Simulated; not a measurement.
The numbers below are computed, except where a source is named.
Ti, configuration [Ar] 3d2 4s2 (the NIST ground configuration).

Level of theory: scalar-relativistic Kohn-Sham, LDA (Slater exchange, Perdew-Wang correlation), spin-polarised, spherical densities, point nucleus; open shells are filled with parallel spins first (a radial shooting solver on a logarithmic mesh with Libxc functionals).

Energy parts (hartree):
total: -851.75049
kinetic: 858.43752
electron-nucleus: -2026.98445
Hartree: 356.86993
exchange-correlation: -40.07349

Orbitals (lengths in bohr, moments of r in powers of bohr):
orbital  occ.  eigenvalue (hartree)    <1/r>
1s up       1             -178.4480    21.76
1s down     1             -178.4481    21.76
2s up       1             -19.67875    4.533
2s down     1             -19.65722    4.536
2p up       3             -16.31419    4.444
2p down     3             -16.29734    4.447
3s up       1              -2.31019    1.398
3s down     1              -2.24933    1.396
3p up       3              -1.44728    1.266
3p down     3              -1.38738    1.263
3d up       2              -0.18362   0.8762
3d down     0              -0.13203   0.8451
4s up       1              -0.17648   0.3813
4s down     1              -0.15817   0.3635
4p up       0              -0.06010   0.2772
4p down     0              -0.05183   0.2600
5s up       0              -0.00267  0.09672
5s down     0              -0.00181  0.08827

The highest occupied level is 4s down at -4.304 eV. Spin moment in Bohr magnetons: 2.

The run behind this needed 0.23 s of wall time on one thread (processor not recorded).
